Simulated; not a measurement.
The numbers below are computed, except where a source is named.
Isoelectronic series with 53 electrons, each ion in its NIST ground configuration. Level of theory: scalar-relativistic Kohn-Sham, r2SCAN, spin-polarised, spherical densities, finite nucleus; open shells are filled with parallel spins first (spin-orbit coupling, left out, can overturn this in heavy ions); meta-GGA in the generalised Kohn-Sham scheme; Fermi nuclear charge, rms radius of each element as measured or else 0.836 A^(1/3) + 0.57 fm (a radial shooting solver on a logarithmic mesh with Libxc functionals). Total energies (hartree) and orbital eigenvalues (eV):

ion            configuration  E (hartree)    4d down      4d up    4p down      4p up
I          [Kr] 4d10 5s2 5p5  -7117.11998   -51.3483   -51.4600  -130.7342  -130.8060
Ba3+       [Kr] 4d10 5s2 5p5   -8134.3709  -116.7310  -116.9078  -210.4799  -210.6102
Pr6+   [Kr] 4d10 4f1 5s2 5p4   -9229.6892  -194.1953  -195.8602  -302.5435  -304.0840
Sm9+   [Kr] 4d10 4f4 5s2 5p1  -10406.1458  -268.2752  -273.7259  -390.8339  -396.1689
Tb12+      [Kr] 4d10 4f5 5s2  -11666.9189  -370.5684  -377.7690  -509.1815  -516.3842
Er15+          [Kr] 4d10 4f7  -13012.0582  -477.7735  -488.5670  -633.1690  -643.9159
Lu18+          [Kr] 4d10 4f7  -14444.5686  -619.3143  -631.1771  -793.5671  -805.3906
W21+           [Kr] 4d10 4f7  -15965.5195  -777.5714  -790.4300  -971.9300  -984.7230
Ir24+          [Kr] 4d10 4f7  -17577.2399  -952.2594  -966.0678  -1168.059  -1181.755
Hg27+          [Kr] 4d10 4f7  -19282.4403  -1143.228  -1157.956  -1381.919  -1396.477
Rn33+          [Kr] 4d10 4f7  -22985.6236  -1573.751  -1590.264  -1863.146  -1879.363
Ac36+          [Kr] 4d10 4f7  -24991.2998  -1813.278  -1830.666  -2130.808  -2147.842
U39+           [Kr] 4d10 4f7  -27104.3223  -2069.007  -2087.265  -2416.773  -2434.622

Estimate the row of Bi30+ ([Kr] 4d10 4f7).

Answer. E (hartree) -21084.1926; 4d down -1350.401; 4d up -1366.028; 4p down -1613.572; 4p up -1628.967.

Timing: 14 timed runs behind this needed 0.16 to 0.18 s of wall time each (median 0.16 s), on one thread (processor not recorded).
